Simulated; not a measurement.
Species: Cm19+. Configuration: [Xe] 4f14 5d9. Calculated with a radial shooting solver on a logarithmic mesh with Libxc functionals: scalar-relativistic Kohn-Sham, exchange-only LDA, spin-polarised, spherical densities, point nucleus; open shells are filled with parallel spins first (spin-orbit coupling, left out, can overturn this in heavy ions).

Normalised radial functions P(r) = r R(r), r in bohr:

```
   r/bohr * 6s up (the largest magnitude, 1.21, reaches the edge; | marks zero)
 0.001046                             | *
 0.001198                             |  *
 0.001384                             |  *
 0.001585                             |  *
 0.001831                             |  *
 0.002097                             |  *
 0.002403                             |   *
 0.002775                             |   *
 0.003179                             |   *
 0.003672                             |   *
 0.004207                             |   *
 0.004819                             |   *
 0.005566                             |   *
 0.006377                             |   *
 0.007364                             |   *
 0.008437                             |  *
 0.009666                             |  *
  0.01116                             | *
  0.01279                             |*
  0.01477                             *
  0.01692                           * |
  0.01939                          *  |
  0.02239                         *   |
  0.02565                        *    |
  0.02963                       *     |
  0.03394                       *     |
  0.03889                       *     |
  0.04491                        *    |
  0.05145                          *  |
  0.05895                             *
  0.06808                             |  *
  0.07799                             |     *
  0.09007                             |       *
   0.1032                             |        *
   0.1182                             |      *
   0.1365                             |   *
   0.1564                            *|
   0.1807                      *      |
    0.207                  *          |
   0.2371                 *           |
   0.2739                    *        |
   0.3138                          *  |
   0.3624                             |     *
   0.4151                             |            *
   0.4756                             |                *
   0.5493                             |              *
   0.6293                             |      *
   0.7268                         *   |
   0.8327             *               |
    0.954     *                       |
    1.102  *                          |
    1.262     *                       |
    1.458           *                 |
     1.67                  *          |
    1.913                       *     |
     2.21                           * |
    2.532                            *|
    2.924                             *
     3.35                             *
```

6s up (empty): eigenvalue -369.99 eV, 5 radial nodes at r = 0.0142, 0.0590, 0.152, 0.330, 0.690 bohr, <r> = 1.10 bohr, 90 % of the charge inside 1.52 bohr.

Time and hardware: the run behind this took 0.4 s on one thread (processor not recorded).
